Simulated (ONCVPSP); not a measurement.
**Scattering properties, ONCV potential for actinium**

ONCVPSP 4.0.1 input, shortened (lines: element, Z, core and valence counts, functional; n l f; lmax; l rc ep ncon nbas qcut; lloc lpopt rc5 dvloc0; l nproj debl; icmod fcfact rcfact), LDA (Perdew-Zunger), scalar-relativistic:

```
  Ac 89.00   13    4        3      upf
    1    0    2.00
    2    0    2.00
    2    1    6.00
    3    0    2.00
    3    1    6.00
    3    2   10.00
    4    0    2.00
    4    1    6.00
    4    2   10.00
    4    3   14.00
    5    0    2.00
    5    1    6.00
    5    2   10.00
    6    0    2.00
    6    1    6.00
    6    2    1.00
    7    0    2.00
    3
    0    2.40    0.00    4    7    5.60
    1    3.00    0.00    4    8    3.90
    2    4.00    0.00    4    8    4.40
    3    3.95    0.47    3    7    2.90
    4    5    1.50    3.00
    0    2    3.40
    1    1    1.60
    2    2    0.80
    3    3    3.90
    3    2.25    1.60
```

In the f channel the program set the typed energies aside and used -0.004, 3.896, 7.796 Ha.

The phase is arctan(r·R′/R) of the radial function R(r), unwrapped; energies in Ha, scanned from -3 to 5 Ha. A pole is an energy at which the radial function vanishes at the test radius. The pseudo phase is shifted by a multiple of π to meet the all-electron one at the reference energy, and phase errors are pseudo minus all-electron; the curves can meet again beyond the range given. Levels narrower than the energy grid can be missing from the lists of poles. Where the grid stepped over a known ghost or core level, its pole and its step of π were put in at the level’s energy.

```
channel  radius (bohr)  reference energy (Ha)      poles, all-electron           poles, pseudo  unbroken range about the reference energy with phases within 0.05 rad  phase error 1 Ha above the reference energy (rad)
      s           2.44                  -0.15              -1.22, 3.56             -1.22, 3.52                                                        the whole range                                             +0.001
      p           3.04                  -0.74              -0.57, 2.31       -0.58, 0.47, 2.80                                                             below -0.2                                             -1.915
      d           4.06                  -0.09  -2.95, 0.10, 1.59, 3.94  0.10, 1.57, 3.08, 4.78                                                            -2.9 to 2.1                                             -0.000
      f           4.01                  -0.00         0.03, 1.09, 2.88              0.09, 4.00                                                             0.0 to 0.0                                             +2.985
```

Note: no bound ghost flagged; GHOST(+) flagged for s at 5.9 eV, f at 109.3 eV, f at 171.8 eV.

Phases in the s channel:

| E (Ha) | all-electron | pseudo |
| --- | --- | --- |
| -2.98 | 1.285 | 1.285 |
| -2.54 | 1.201 | 1.201 |
| -2.10 | 0.934 | 0.934 |
| -1.66 | -0.948 | -0.948 |
| -1.22 | -1.570 | -1.570 |
| -0.78 | -1.727 | -1.727 |
| -0.34 | -1.857 | -1.857 |
| 0.10 | -2.068 | -2.068 |
| 0.54 | -2.666 | -2.665 |
| 0.98 | -3.862 | -3.862 |
| 1.42 | -4.336 | -4.337 |
| 1.86 | -4.504 | -4.505 |
| 2.30 | -4.589 | -4.590 |
| 2.74 | -4.643 | -4.645 |
| 3.18 | -4.683 | -4.685 |
| 3.62 | -4.716 | -4.720 |
| 4.06 | -4.748 | -4.753 |
| 4.50 | -4.782 | -4.791 |
| 4.94 | -4.823 | -4.842 |

Run time: the ONCVPSP run behind this took 7 s on one thread (processor not recorded).
